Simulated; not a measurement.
A set of 12 reactions (ligand exchange), with CCSD(T)/CBS values in kJ/mol:

```json
{"reaction": "`CN[Si](F)(F)Cl` + NH₃ → `N[Si](F)(F)Cl` + CH₃NH₂", "ΔE": "5.7"}
{"reaction": "`C[CH](O)[GeH3]` + `OC(O)F` → `OC(F)[O][GeH3]` + `CCO`", "ΔE": "-58.4"}
{"reaction": "`[CH3][SnH]([F])[SeH]` + HBr → `[CH3][SnH]([F])[Br]` + H₂Se", "ΔE": "-26.0"}
{"reaction": "`C[O][In]([F])[Br]` + HBr → `[F][In]([Br])[Br]` + CH₃OH", "ΔE": "-107.6"}
{"reaction": "`C[Se][SiH2]N` + PH₃ → `C[Se]P` + `N[SiH3]`", "ΔE": "53.0"}
{"reaction": "`[F][Ga]([Br])[SnH3]` + `OCO` → `OC[O][SnH3]` + `[F][GaH][Br]`", "ΔE": "61.2"}
{"reaction": "`[CH3][AlH][GeH2][NH2]` + `[SiH3]N[SiH3]` → `[CH3][AlH][N]([SiH3])[SiH3]` + `[NH2][GeH3]`", "ΔE": "-95.0"}
{"reaction": "`C#C[Si](F)(C#C)C#C` + HCl → `C#C[Si](Cl)(C#C)C#C` + H–F", "ΔE": "43.5"}
{"reaction": "`CB(F)[CH2][AlH2]` + CH₃OH → `COB(F)[CH2][AlH2]` + CH₄", "ΔE": "-136.2"}
{"reaction": "`CN[Si](F)(F)Cl` + HI → `F[Si](F)(Cl)I` + CH₃NH₂", "ΔE": "4.2"}
{"reaction": "`C#C[Si](F)(C#C)C#C` + H–F → `C#C[Si](F)(F)C#C` + `C#C`", "ΔE": "-110.8"}
{"reaction": "`[SiH3][GeH]([SiH3])[Cl]` + `CB(N)O` → `CB(N)O[SiH3]` + `[SiH3][GeH2][Cl]`", "ΔE": "-66.4"}
```

Isolated molecules relaxed with PBE0-D4/def2-TZVP; ΔE leaves out vibrations. CBS: MP2 limit from def2 TZ/QZ plus the TZ coupled-cluster correction, frozen cores. This one scheme is used for every species. DFT in def2-TZVPP. B3LYP here is the variant with VWN-RPA as its local correlation; programs differ in this. def2 core potentials past Kr. For Br, Ga, Ge, I, In, Se, Sn outer-core shells are correlated without core-valence functions, which leaves a few kJ/mol of doubt a bond. Scalar relativity is left out up to krypton. One conformer a species, not always the lowest.

(1) Give the mean, mean absolute and largest difference (level minus CCSD(T)/CBS, kJ/mol) for: r2SCAN-D4, PBE0-D4, ωB97M-V, B2PLYP, PBE, r2SCAN, B3LYP, HF/def2-TZVPP, MP2/def2-TZVPP, SCS-MP2/def2-TZVPP, CCSD(T)/def2-TZVPP, HF/def2-QZVPP, MP2/def2-QZVPP, MP2/CBS(def2). (Best estimate.)

The largest T1 diagnostic in the set is 0.015, for `C[O][In]([F])[Br]` (customary mark 0.02).

CCSD(T)/CBS is a level of theory with its own doubt, and the functionals carry their triple-zeta basis error, so these figures describe this set and don't rank the functionals.

Answers

(1) The program gave:
| level | mean | mean absolute | largest |
| --- | --- | --- | --- |
| r2SCAN-D4 | -0.6 | 2.4 | -5.3 |
| PBE0-D4 | 2.3 | 5.4 | 13.6 |
| ωB97M-V | -1.2 | 2.6 | -6.2 |
| B2PLYP | -1.3 | 3.8 | -8.7 |
| PBE | 4.2 | 7.2 | 22.1 |
| r2SCAN | -0.8 | 3.0 | -6.3 |
| B3LYP | -0.4 | 6.1 | 13.7 |
| HF/def2-TZVPP | -8.4 | 14.1 | -26.4 |
| MP2/def2-TZVPP | -1.2 | 3.0 | -8.6 |
| SCS-MP2/def2-TZVPP | -2.4 | 3.9 | -10.0 |
| CCSD(T)/def2-TZVPP | 0.6 | 2.2 | 8.8 |
| HF/def2-QZVPP | -9.2 | 14.9 | -28.9 |
| MP2/def2-QZVPP | -1.8 | 3.1 | -8.3 |
| MP2/CBS(def2) | -1.8 | 3.3 | -9.5 |

Wall times of runs on species here (2 to 15 atoms): PBE0-D4/def2-TZVPP single point (42 runs), 0.15 to 8.5 s each on 2 to 4 threads, plus one NVIDIA H100 GPU for one of the runs; B97M-V/def2-TZVPP single point (37 runs), 0.45 to 20 s each on 2 to 4 threads; wB97M-V/def2-TZVPP single point (42 runs), 0.55 to 74 s each on 2 to 4 threads, plus one NVIDIA H100 GPU for one of the runs; MP2/def2-QZVPP single point (26 runs), 4.7 to 39 s each on 2 to 4 threads, plus one NVIDIA H100 GPU for one of the runs; PBE0-D4/def2-TZVP relaxation (42 runs), 0.65 s to 2.4 min each on 2 to 4 threads, plus one NVIDIA H100 GPU for one of the runs; PBE0-D4/def2-TZVP vibrational analysis (36 runs), 1.2 s to 5.2 min each on 2 to 4 threads. They ran on various AMD EPYC, Arm Neoverse and Intel Xeon processors (where recorded). Some hosts and some GPUs were shared with other jobs. The program was a development build.
